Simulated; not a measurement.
**Molecular dynamics of B2H8N2Si**

Input file:

```yaml
crystal:
  periodic: [false, false, false]
  atoms:
    - { symbol: B, position_ang: [-0.929079, -0.333761, 1.692774] }
    - { symbol: "N", position_ang: [0.260483, -0.957347, 1.288328] }
    - { symbol: B, position_ang: [0.981871, -0.984347, 0.004957] }
    - { symbol: "N", position_ang: [0.743289, -0.1296, -1.075221] }
    - { symbol: Si, position_ang: [-0.319515, 1.272543, -1.332371] }
    - { symbol: H, position_ang: [-1.525584, 0.337184, 0.944749] }
    - { symbol: H, position_ang: [-1.326804, -0.505858, 2.781491] }
    - { symbol: H, position_ang: [0.70239, -1.581487, 2.001366] }
    - { symbol: H, position_ang: [1.830595, -1.789605, -0.096946] }
    - { symbol: H, position_ang: [1.349898, -0.328374, -1.898186] }
    - { symbol: H, position_ang: [-0.210898, 2.198554, -0.229667] }
    - { symbol: H, position_ang: [0.157391, 1.900283, -2.543733] }
    - { symbol: H, position_ang: [-1.693738, 0.866815, -1.522641] }
basis:
  gaussian: { orbitals: STO-3G }
hamiltonian:
  xc: b3lyp
md:
  timestep: 0.5
  n_steps: 400
  ensemble: nvt_langevin
  temperature: 1000.0
  initial_velocities: maxwell_boltzmann
  seed: 727892
  friction: 0.001
```

Command:

```bash
$ dft run input.yaml --threads 1 --pin off --max-ram 2048MiB --backend cpu --events-out ev --progress --plain --runs-dir out
```

It starts from a relaxed structure.

Output, in part (step lines, the closing report, with atoms numbered from 0):

```
md step     0: t =     0.00 fs  T =   923.1 K  F+E_penalty+E_count = -12197.04124620 eV  E_kin = 1.551120 eV  (22 SCF iters)
md step     1: t =     0.50 fs  T =   900.6 K  F+E_penalty+E_count = -12196.99434226 eV  E_kin = 1.513380 eV  (26 SCF iters)
md step     2: t =     1.00 fs  T =   810.0 K  F+E_penalty+E_count = -12196.86424386 eV  E_kin = 1.361154 eV  (26 SCF iters)
md step     3: t =     1.50 fs  T =   701.9 K  F+E_penalty+E_count = -12196.68761271 eV  E_kin = 1.179507 eV  (26 SCF iters)
md step     4: t =     2.00 fs  T =   623.3 K  F+E_penalty+E_count = -12196.51579723 eV  E_kin = 1.047364 eV  (26 SCF iters)
md step     5: t =     2.50 fs  T =   567.1 K  F+E_penalty+E_count = -12196.39557222 eV  E_kin = 0.952987 eV  (26 SCF iters)
md step     6: t =     3.00 fs  T =   547.2 K  F+E_penalty+E_count = -12196.34941903 eV  E_kin = 0.919478 eV  (26 SCF iters)
md step     7: t =     3.50 fs  T =   545.1 K  F+E_penalty+E_count = -12196.36505023 eV  E_kin = 0.916053 eV  (26 SCF iters)
[... lines left out ...]
md step   397: t =   198.50 fs  T =   653.9 K  F+E_penalty+E_count = -12196.15252110 eV  E_kin = 1.098818 eV  (26 SCF iters)
md step   398: t =   199.00 fs  T =   638.3 K  F+E_penalty+E_count = -12196.11696629 eV  E_kin = 1.072579 eV  (26 SCF iters)
md step   399: t =   199.50 fs  T =   640.5 K  F+E_penalty+E_count = -12196.09964845 eV  E_kin = 1.076298 eV  (26 SCF iters)
md step   400: t =   200.00 fs  T =   647.0 K  F+E_penalty+E_count = -12196.10547919 eV  E_kin = 1.087248 eV  (22 SCF iters)
Total energy: -12196.10568183 eV, -448.1986169899 hartree
Atom 0 at    -1.310076    -0.706875     1.740957 Å, force    -1.285024    -0.339152     2.174675 eV/Å
Atom 1 at    -0.191270    -1.429768     1.452319 Å, force     1.983917    -0.677948    -0.128478 eV/Å
Atom 2 at     0.769094    -1.294827     0.395439 Å, force     3.826582    -1.337147    -0.065410 eV/Å
Atom 3 at     0.779270    -0.393106    -0.661984 Å, force     0.374067    -0.792791    -0.529894 eV/Å
Atom 4 at    -0.293206     0.873390    -1.137325 Å, force    -1.042879     2.750840    -0.100078 eV/Å
Atom 5 at    -1.831146    -0.007479     0.996319 Å, force    -0.328447     0.303069    -0.379546 eV/Å
Atom 6 at    -1.652892    -0.927574     2.846004 Å, force    -0.737580     0.603448    -0.210573 eV/Å
Atom 7 at     0.278846    -1.999763     2.203290 Å, force    -0.923928     0.149174     0.004088 eV/Å
Atom 8 at     1.830367    -1.962264     0.613771 Å, force    -2.060811     0.909523    -0.858909 eV/Å
Atom 9 at     1.457221    -0.590174    -1.431437 Å, force     0.355868    -0.059348     0.563656 eV/Å
Atom 10 at    -1.495354     0.263593    -1.706403 Å, force     0.139671     0.386681     0.176832 eV/Å
Atom 11 at    -0.652563     1.753649     0.118658 Å, force     0.702253    -1.207959    -2.288179 eV/Å
Atom 12 at     0.444311     1.596793    -2.280557 Å, force    -1.003689    -0.688389     1.641815 eV/Å
Dipole moment:     0.218021     0.099177    -0.312687 e Å
```

The steps, from the saved trajectory:

```csv
time (fs),T (K),potential energy less start (eV)
0.0,923,0.000
6.5,473,0.797
13.0,586,0.552
19.5,508,0.608
26.0,451,0.696
32.5,453,0.649
39.0,484,0.668
45.5,391,0.821
52.0,420,0.822
58.5,276,1.124
65.0,370,0.943
71.5,396,0.994
78.0,395,0.951
84.5,365,0.969
91.0,356,0.983
97.5,243,1.153
104.0,416,0.889
110.5,337,1.069
117.0,408,0.932
123.5,533,0.744
130.0,334,1.078
136.5,461,0.940
143.0,445,1.015
149.5,489,0.919
156.0,525,0.886
162.5,517,0.887
169.0,624,0.733
175.5,494,1.049
182.0,541,0.987
188.5,608,0.935
195.0,685,0.797
```

All steps were run. The mean temperature of the second half is 45 % below the set value. A run of 0.2 ps of so small a system gives no equilibrium averages. Limits of this set-up: minimal basis.

The same pairs are bonded in the first frame and the last. Pairs count as bonded within 1.25 times the sum of covalent radii (0.12 Å more for H–H).

Last frame:

```xyz
13
Properties=species:S:1:pos:R:3
B -1.310 -0.707 1.741
N -0.191 -1.430 1.452
B 0.769 -1.295 0.395
N 0.779 -0.393 -0.662
Si -0.293 0.873 -1.137
H -1.831 -0.007 0.996
H -1.653 -0.928 2.846
H 0.279 -2.000 2.203
H 1.830 -1.962 0.614
H 1.457 -0.590 -1.431
H -1.495 0.264 -1.706
H -0.653 1.754 0.119
H 0.444 1.597 -2.281
```

Time of the run: 9 min on 1 CPU thread of a shared host.
